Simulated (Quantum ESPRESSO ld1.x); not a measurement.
Tl XLIII, configuration [Kr] 4d3 (the NIST ground configuration).

Calculated with ld1.x of Quantum ESPRESSO 7.5: scalar-relativistic Kohn-Sham, LDA (Slater exchange, VWN5 correlation), spin-polarised, spherical densities, point nucleus; open shells are filled with parallel spins first.

Energy parts (hartree):
total: -19098.622
kinetic: 21657.736
electron-nucleus: -44652.337
Hartree: 4183.797
exchange-correlation: -287.818

Orbitals (lengths in bohr, moments of r in powers of bohr; <r^-3> diverges for s and p1/2):
orbital  occ.  eigenvalue (hartree)  <r^-3>      <r^2>
1s up       1              -3216.78       -  0.0003690
1s down     1              -3216.78       -  0.0003690
2s up       1              -632.210       -   0.005603
2s down     1              -632.073       -   0.005602
2p up       3              -553.994   28140   0.004752
2p down     3              -553.877   28150   0.004751
3s up       1              -203.833       -    0.03538
3s down     1              -203.737       -    0.03535
3p up       3              -181.244    6670    0.03630
3p down     3              -181.142    6674    0.03626
3d up       5              -158.396   818.5    0.02977
3d down     5              -158.269   818.5    0.02975
4s up       1              -92.0839       -     0.1436
4s down     1              -91.7491       -     0.1437
4p up       3              -83.7890    2137     0.1550
4p down     3              -83.4593    2133     0.1552
4d up       3              -74.8113   255.2     0.1552
4d down     0              -74.4810   255.0     0.1554
4f up       0              -66.1331   62.27     0.1318
4f down     0              -65.8438   62.54     0.1317
5s up       0              -52.0328       -     0.4229
5s down     0              -51.8696       -     0.4247
5p up       0              -48.2768   924.0     0.4598
5p down     0              -48.1266   918.8     0.4619
5d up       0              -44.1143   112.2     0.4840
5d down     0              -43.9722   111.6     0.4865

The highest occupied level is 4d up at -2035.7 eV. Spin moment in Bohr magnetons: 3. For comparison, the ionisation energy in NIST's Atomic Spectra Database is 2075 eV (theoretical). In exact Kohn-Sham theory the highest level is minus the ionisation energy, but local and semilocal functionals leave it too shallow, through self-interaction and a potential that decays too fast; potentials with the right tail come closer. Summed over all electrons, <r^2> = 2.310 bohr^2, which gives a Langevin (diamagnetic) susceptibility term of -1.83 x 10^-6 cm^3/mol.

Beside tabulated values, note that scalar-relativistic runs lack spin-orbit coupling.

Time and hardware: the calculation behind this took 0.8 s on one thread (processor not recorded).
